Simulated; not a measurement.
`C[SiH]([AlH2])O[SiH3]` + `C=C(O)S` → `C[SiH](S)O[SiH3]` + `C=[C](O)[AlH2]`  (formal exchange of groups at the Si–Al bond)

Gas-phase electronic energies from the program, PBE0-D4/def2-TZVP geometries. CCSD(T)/CBS adds triple-zeta CCSD(T) − MP2 to the extrapolated MP2 energy (def2 sets, frozen cores). Functionals use def2-TZVPP. B3LYP here is the variant with VWN-RPA as its local correlation; programs differ in this. One conformer a species, not always the lowest.

`C[SiH]([AlH2])O[SiH3]`:

```xyz
14

C    -0.148    0.979   -1.669
Si    0.004   -0.450   -0.467
Al   -1.921   -1.995   -0.512
O     0.204    0.140    1.065
Si    1.307    0.785    2.081
H    -0.256    0.603   -2.691
H     0.743    1.611   -1.634
H    -1.017    1.602   -1.444
H     1.252   -1.199   -0.836
H    -2.650   -2.477    0.817
H    -2.450   -2.553   -1.907
H     2.552   -0.030    2.082
H     1.649    2.173    1.667
H     0.730    0.811    3.447
```

`C=C(O)S`:

Z-matrix (Å, degrees):
```
C
C 1 1.328
H 1 1.083 2 120.0
H 1 1.079 2 120.5 3 179.3
O 2 1.355 1 121.8 3 -5.5
S 2 1.767 1 121.7 3 172.0
H 5 0.963 2 108.6 1 156.8
H 6 1.347 2 96.3 1 126.7
```

`C[SiH](S)O[SiH3]`:

Z-matrix (Å, degrees):
```
C
Si 1 1.854
H 1 1.093 2 110.9
H 1 1.093 2 110.1 3 119.7
H 1 1.092 2 110.8 3 -120.4
S 2 2.141 1 106.4 3 57.0
O 2 1.637 1 110.9 3 -63.9
H 2 1.482 1 112.6 3 176.9
H 6 1.344 2 94.5 1 170.4
Si 7 1.640 2 139.9 1 94.3
H 10 1.483 7 107.5 2 -171.7
H 10 1.486 7 110.7 2 -52.2
H 10 1.485 7 110.5 2 68.8
```

`C=[C](O)[AlH2]`:

Cartesian coordinates in Å:
```
C -1.359 0.356 0.434
C -0.030 0.195 0.438
O 0.667 0.595 1.547
Al 0.772 -0.598 -1.153
H -1.895 0.789 1.276
H -1.938 0.049 -0.428
H 1.602 0.425 1.418
H 2.350 -0.800 -1.176
H -0.169 -1.010 -2.356
```

(1) Is it downhill or uphill in electronic energy at CCSD(T)/CBS, and by how much? (Estimate.)

(2) What do these levels give: B3LYP-D4, ωB97X-V, ωB97M-V, B2PLYP, PBE, PBE0, SCS-MP2/def2-TZVPP, CCSD/def2-TZVPP, MP2/def2-QZVPP, HF/CBS(def2), MP2/CBS(def2), CCSD/CBS(def2)? (Best estimate.)

Largest T1 diagnostic among the species: 0.013.

Answers

(1) Computed: Downhill: ΔE = -31.4 kcal/mol.

(2) Computed: B3LYP-D4 -30.5, ωB97X-V -30.2, ωB97M-V -32.6, B2PLYP -31.0, PBE -26.8, PBE0 -28.1, SCS-MP2/def2-TZVPP -31.9, CCSD/def2-TZVPP -30.8, MP2/def2-QZVPP -33.3, HF/CBS(def2) -32.2, MP2/CBS(def2) -33.5, CCSD/CBS(def2) -31.5 kcal/mol.

From PBE to PBE0 (25 % exact exchange), in def2-TZVPP and without D4, ΔE moves by −1.3 kcal/mol. The D4 term adds −0.9 kcal/mol with B3LYP and −0.5 kcal/mol with PBE0; it sums over pairs of atoms, weighted by their polarisabilities, and B3LYP, whose exchange is more repulsive, gets the larger term.

Wall-clock times of runs on species here (8 to 14 atoms): PBE0-D4/def2-TZVPP single point (4 runs), 2.4 to 6.5 s each on 2 to 4 threads; B97M-V/def2-TZVPP single point (2 runs), 9 to 9.5 s each on 2 threads; wB97X-V/def2-TZVPP single point (4 runs), 7.5 to 15 s each on 2 to 4 threads; MP2/def2-QZVPP single point (4 runs), 18 to 42 s each on 2 to 4 threads; PBE0-D4/def2-TZVP relaxation (4 runs), 22 s to 6.5 min each on 2 to 4 threads; CCSD(T)/def2-TZVPP single point (4 runs), 60 s to 13 min each on 2 to 4 threads. They ran on Arm Neoverse V1 or Arm Neoverse V2. The hosts were shared with other jobs. The program was a development build.
